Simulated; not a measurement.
The numbers below are computed, except where a source is named.
The astatine ion At25+, 60 electrons, occupied as [Kr] 4d10 4f14. Code: a radial shooting solver on a logarithmic mesh with Libxc functionals. Model: scalar-relativistic Kohn-Sham, SCAN, spin-polarised, spherical densities, finite nucleus; meta-GGA in the generalised Kohn-Sham scheme; Fermi nuclear charge, rms radius 5.5391 fm.

X-ray form factor f0, the Fourier transform of the density (f0(0) = 60):

sin(theta)/lambda (1/angstrom),f0 (electrons)
0.05,59.885
0.1,59.543
0.15,58.979
0.2,58.203
0.25,57.229
0.3,56.071
0.4,53.284
0.5,50.011
0.6,46.432
0.8,39.045
1,32.251
1.25,25.496
1.5,20.824
2,15.806

The run behind this took 0.23 s of wall time on one thread (processor not recorded).
